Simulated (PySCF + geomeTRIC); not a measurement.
Species: C3H6Se, SMILES `[SeH]C1CC1` (charge 0, multiplicity 1).

### Question
Give a relaxed geometry from TPSSh-D3(BJ)/def2-TZVP in PySCF + geomeTRIC.

### Answer
Several could match; the one computed here: the end point of this relaxation (other conformers can exist; outside a Z-matrix the atoms follow the SMILES, hydrogens last).
Bonds (Å): Se1–C2 1.932, Se1–H5 1.472, C2–C3 1.504, C2–C4 1.502, C2–H6 1.082, C3–C4 1.503, C3–H7 1.083, C3–H8 1.083, C4–H9 1.083, C4–H10 1.082. Bond angles (°): C2–Se1–H5 95.8, Se1–C2–C3 117.2, Se1–C2–C4 120.7, Se1–C2–H6 113.7, C3–C2–C4 60.0, C3–C2–H6 117.2, C4–C2–H6 117.8, C2–C3–C4 59.9, C2–C3–H7 117.3, C2–C3–H8 117.8, C4–C3–H7 118.8, C4–C3–H8 117.5, H7–C3–H8 114.8, C2–C4–C3 60.1, C2–C4–H9 117.1, C2–C4–H10 117.6, C3–C4–H9 118.4, C3–C4–H10 117.6, H9–C4–H10 115.1.
